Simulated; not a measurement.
Reactions of BH9Si2Sn (`[BH2][SnH2][SiH2][SiH3]`).

Gas-phase electronic energies from the program, PBE0-D4/def2-TZVP geometries. CBS: MP2 limit from def2 TZ/QZ plus the TZ coupled-cluster correction, frozen cores. This one scheme is used for every species. Elements past krypton have def2 core potentials. For As, Sn outer-core shells are correlated without core-valence functions, which leaves a few kJ/mol of doubt a bond. Scalar relativity is left out up to krypton. One conformer a species, not always the lowest. Close contacts that the SMILES don't draw, and that count in the energies: Cl···B 2.10 Å in `[BH2][SnH2][CH2]Cl`; O···B 1.73 Å in `BC(=O)CO`.

(1) Order these by ΔE at CCSD(T)/CBS, lowest first. (Estimate.)
A. `[BH2][SnH2][SiH2][SiH3]` + `N[AsH2]` → `[SiH3]N[AsH2]` + `[BH2][SnH2][SiH3]`
B. `[BH2][SnH2][SiH2][SiH3]` + `ClCCCl` → `[BH2][SnH2][CH2]Cl` + `[SiH3][SiH2]CCl`
C. `[BH2][SnH2][SiH2][SiH3]` + `N=C(O)O` → `[BH2][SnH2][OH]` + `N=C(O)[SiH2][SiH3]`
D. `[BH2][SnH2][SiH2][SiH3]` + fluoromethane → `[BH2][SnH2][CH2]F` + disilane
E. `[BH2][SnH2][SiH2][SiH3]` + `O=CCO` → `BC(=O)CO` + `[SiH3][SiH2][SnH3]`
F. `[BH2][SnH2][SiH2][SiH3]` + `[NH2][Zn][OH]` → `[NH2][Zn][O][SiH3]` + `[BH2][SnH2][SiH3]`
G. `[BH2][SnH2][SiH2][SiH3]` + `NBCF` → `NB([SiH3])CF` + `[BH2][SnH2][SiH3]`
H. `[BH2][SnH2][SiH2][SiH3]` + `O[SiH](O)[SiH3]` → `BO[SiH](O)[SiH3]` + `[SiH3][SiH2][SnH3]`

Largest T1 diagnostic: 0.017, for `[NH2][Zn][OH]`.

## Answers

(1) H (-142.0 kJ/mol), F (-97.7 kJ/mol), A (-44.5 kJ/mol), E (-8.5 kJ/mol), C (+3.1 kJ/mol), G (+27.6 kJ/mol), B (+37.0 kJ/mol), D (+78.1 kJ/mol).

Wall times of runs on species here (5 to 13 atoms): PBE0-D4/def2-TZVP relaxation (22 runs), 4.2 s to 2.1 min each on 2 to 4 threads, plus one NVIDIA H100 GPU for one of the runs; PBE0-D4/def2-TZVP vibrational analysis (16 runs), 7.5 s to 3.2 min each on 2 to 4 threads, plus one NVIDIA H100 GPU for one of the runs. They ran on various AMD EPYC, Arm Neoverse and Intel Xeon processors (where recorded). Some hosts and some GPUs were shared with other jobs. The program was a development build.
